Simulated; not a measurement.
Reactions of CH3AlF2S (`FC[S][AlH][F]`).

Program: an electronic-structure code. Geometries: PBE0-D4/def2-TZVP. ΔE: electronic, gas phase. CCSD(T)/CBS adds triple-zeta CCSD(T) − MP2 to the extrapolated MP2 energy (def2 sets, frozen cores). This one scheme is used for every species. Functionals use def2-TZVPP. For Ge outer-core shells are correlated without core-valence functions, which leaves a few kJ/mol of doubt a bond. Scalar relativity is left out up to krypton. Each species was taken in one conformer, which may not be the lowest. Close contacts that the SMILES don't draw, and that count in the energies: Al···F 1.96 Å in `FC[S][AlH][F]`; Al···F 2.00 Å in `FC[S][AlH2]`.

```
                                                                     reaction  CCSD(T)/CBS(def2) (kcal/mol)
                         `FC[S][AlH][F]` + `CBNC` → `C[NH][AlH][F]` + `CBSCF`                          20.6
                                   `FC[S][AlH][F]` + H₂ → `FC[S][AlH2]` + H–F                          42.2
`FC[S][AlH][F]` + `OB([SiH3])O[SiH3]` → `O[B](O[SiH3])[AlH][F]` + `FCS[SiH3]`                          23.1
            `FC[S][AlH][F]` + `[SiH3][GeH3]` → `[F][AlH][GeH3]` + `FCS[SiH3]`                          16.4
                             `FC[S][AlH][F]` + CH₃OH → `C[O][AlH][F]` + `FCS`                             ?
                      `FC[S][AlH][F]` + silanol → `[F][AlH][O][SiH3]` + `FCS`                          -8.7
                              `FC[S][AlH][F]` + CH₄ → `[CH3][AlH][S]CF` + H–F                             ?
                                   `FC[S][AlH][F]` → `[CH]F` + `[F][AlH][SH]`                          88.2
```

(1) Fill in the missing values. (Best estimate.)

Largest T1 diagnostic: 0.018, for `[CH]F`.

Results:

(1) The calculation gave: `FC[S][AlH][F]` + CH₃OH → `C[O][AlH][F]` + `FCS`: -2.3 kcal/mol; `FC[S][AlH][F]` + CH₄ → `[CH3][AlH][S]CF` + H–F: +49.5 kcal/mol.

Wall-clock times of runs on species here (2 to 12 atoms): PBE0-D4/def2-TZVPP single point (21 runs), 0.05 to 4.7 s each on 2 to 4 threads; CCSD(T)/def2-TZVPP single point (21 runs), 0.1 s to 3.5 min each on 2 to 4 threads, plus one NVIDIA H100 GPU for 2 of the runs; PBE0-D4/def2-TZVP relaxation (21 runs), 0.15 to 54 s each on 2 to 4 threads; PBE0-D4/def2-TZVP vibrational analysis (18 runs), 0.15 s to 3.1 min each on 2 to 4 threads. They ran on various AMD EPYC and Arm Neoverse processors (where recorded). Some hosts and some GPUs were shared with other jobs. The program was a development build.
